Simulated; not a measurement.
Species: the bohrium ion Bh+. Configuration: [Rn] 5f14 6d4 7d2 (not the ground configuration).

Calculated with a radial shooting solver on a logarithmic mesh with Libxc functionals: scalar-relativistic Kohn-Sham, SCAN, spin-polarised, spherical densities, finite nucleus; open shells are filled with parallel spins first (spin-orbit coupling, left out, can overturn this in heavy ions); meta-GGA in the generalised Kohn-Sham scheme; Fermi nuclear charge, rms radius 5.97 fm (estimated from 0.836 A^(1/3) + 0.57 fm).

Energy parts (hartree):
total: -41484.7036
kinetic: 52914.6119
electron-nucleus: -108708.4483
Hartree: 14934.9924
exchange-correlation: -625.8596

Orbitals (lengths in bohr, moments of r in powers of bohr; <r^-3> diverges for s and p1/2):
orbital  occ.  eigenvalue (hartree)      <r^2>       <r^4>  <r^-3>
1s up       1             -6249.150  0.0001649   8.310e-08       -
1s down     1             -6249.150  0.0001649   8.310e-08       -
2s up       1             -1246.234   0.002410  0.00001043       -
2s down     1             -1246.231   0.002410  0.00001043       -
2p up       3             -965.7997   0.002396  0.00001161   93320
2p down     3             -965.7965   0.002396  0.00001161   93320
3s up       1             -330.6263    0.01557   0.0003682       -
3s down     1             -330.6253    0.01557   0.0003682       -
3p up       3             -255.0595    0.01807   0.0005119   24100
3p down     3             -255.0581    0.01807   0.0005118   24100
3d up       5             -204.4363    0.01534   0.0004086    2255
3d down     5             -204.4336    0.01534   0.0004086    2255
4s up       1             -92.57740    0.06989    0.006954       -
4s down     1             -92.57279    0.06990    0.006955       -
4p up       3             -68.02784    0.08612     0.01072    6848
4p down     3             -68.02454    0.08611     0.01072    6848
4d up       5             -48.65098    0.09301     0.01311   601.3
4d down     5             -48.64687    0.09301     0.01311   601.2
4f up       7             -30.02170    0.08555     0.01243   140.2
4f down     7             -30.01744    0.08554     0.01243   140.2
5s up       1             -23.22575     0.2765      0.1060       -
5s down     1             -23.21154     0.2766      0.1061       -
5p up       3             -15.21688     0.3631      0.1858    1863
5p down     3             -15.20679     0.3632      0.1857    1861
5d up       5              -8.31689     0.4755      0.3347   142.4
5d down     5              -8.30839     0.4747      0.3326   142.4
5f up       7              -2.00564     0.8164       1.208   21.55
5f down     7              -1.98367     0.7998       1.141   21.80
6s up       1              -4.24149      1.255       2.236       -
6s down     1              -4.18345      1.239       2.177       -
6p up       3              -2.30357      1.987       5.781   309.2
6p down     3              -2.21365      1.948       5.528   318.0
6d up       4              -0.79945      4.160       27.92   13.20
7d up       2              -0.18353      35.14        1775   1.325

The highest occupied level is 7d up at -4.994 eV. The electron density at the nucleus is 2.565e+07 e/bohr^3 (large components only). Summed over all electrons, <r^2> = 123.1 bohr^2, which gives a Langevin (diamagnetic) susceptibility term of -97.5 x 10^-6 cm^3/mol.

Empty levels of this run are not shown, since the potential may be unsettled where no density lies.

Time and hardware: the calculation behind this took 0.43 s (wall time) on one thread (processor not recorded).
